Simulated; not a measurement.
`NC(F)([SiH3])S` + NH₃ → `NC(N)([SiH3])S` + H–F  (substitution at a C–F bond)

Computed with an electronic-structure code on PBE0-D4/def2-TZVP structures; ΔE is electronic, products minus reactants. CCSD(T)/CBS is the MP2 limit (def2-TZVPP, def2-QZVPP) plus CCSD(T) − MP2 in def2-TZVPP, frozen cores. This one scheme is used for every species. Functionals use def2-TZVPP. One conformer a species, not always the lowest.

`NC(F)([SiH3])S`:

Z-matrix (Å, degrees):
```
C
F 1 1.417
Si 1 1.910 2 107.2
N 1 1.399 2 112.7 3 124.9
S 1 1.830 2 102.4 3 -116.2
H 3 1.490 1 108.8 2 74.1
H 3 1.480 1 108.7 2 -46.2
H 3 1.483 1 108.4 2 -166.9
H 4 1.012 1 113.0 2 -66.1
H 4 1.013 1 112.8 2 61.0
H 5 1.342 1 94.7 2 -172.6
```

NH₃:

```xyz
4

N     0.166    0.206    0.097
H    -0.675    0.571   -0.333
H     0.637   -0.356   -0.601
H    -0.127   -0.422    0.836
```

`NC(N)([SiH3])S`:

Z-matrix (Å, degrees):
```
C
N 1 1.428
Si 1 1.903 2 110.7
N 1 1.434 2 109.4 3 120.2
S 1 1.907 2 113.5 3 -119.8
H 2 1.011 1 111.6 3 57.3
H 2 1.016 1 111.2 3 177.1
H 3 1.484 1 108.2 2 174.8
H 3 1.488 1 108.1 2 -66.0
H 3 1.485 1 110.9 2 54.0
H 4 1.012 1 111.6 2 178.5
H 4 1.015 1 111.6 2 57.6
H 5 1.344 1 98.0 2 58.5
```

H–F:

```xyz
2

F    -0.050    0.274    0.366
H     0.050   -0.274   -0.366
```

```tsv
level	ΔE (eV)
PBE0-D4	0.04
ωB97M-V	0.14
B2PLYP	0.13
PBE	0.14
PBE0	0.10
SCS-MP2/def2-TZVPP	0.01
HF/def2-QZVPP	0.21
MP2/def2-QZVPP	-0.08
```

Problem. What does CCSD(T)/CBS give? (An estimate is asked.)

Solution. Computed: 0.00 eV. The listed levels differ from it by 0.04, 0.14, 0.13, 0.14, 0.10, 0.01, 0.21, -0.08 eV.

Largest T1 diagnostic among the species: 0.013.

In def2-TZVPP, CCSD(T) changes the Hartree–Fock value by −0.20 eV (the triples alone add −0.03 eV) and MP2 changes it by −0.29 eV. The D4 term adds −0.10 eV with B3LYP and −0.05 eV with PBE0; it sums over pairs of atoms, weighted by their polarisabilities, and B3LYP, whose exchange is more repulsive, gets the larger term. From PBE to PBE0 (25 % exact exchange), in def2-TZVPP and without D4, ΔE moves by −0.04 eV.

B3LYP here is the variant with VWN-RPA as its local correlation; programs differ in this.

CCSD(T)/CBS has its own doubt, a few kJ/mol and more with outer-core shells, so smaller differences from it don't rank the levels.

Wall times of runs on species here (2 to 13 atoms): B97M-V/def2-TZVPP single point (3 runs), 0.45 to 4.8 s each on 2 to 4 threads; PBE0-D4/def2-TZVPP single point (4 runs), 0.15 to 4.3 s each on 2 to 4 threads; wB97M-V/def2-TZVPP single point (4 runs), 0.55 to 16 s each on 2 to 4 threads; PBE0-D4/def2-TZVP vibrational analysis (3 runs), 1.2 s to 2 min each on 2 to 4 threads; MP2/def2-QZVPP single point (2 runs), 31 to 44 s each on 4 threads; CCSD(T)/def2-TZVPP single point (4 runs), 0.25 s to 5.2 min each on 2 to 4 threads. They ran on AMD EPYC 7R13 or Arm Neoverse V1 (where recorded). Some hosts were shared, and the program was a development build.
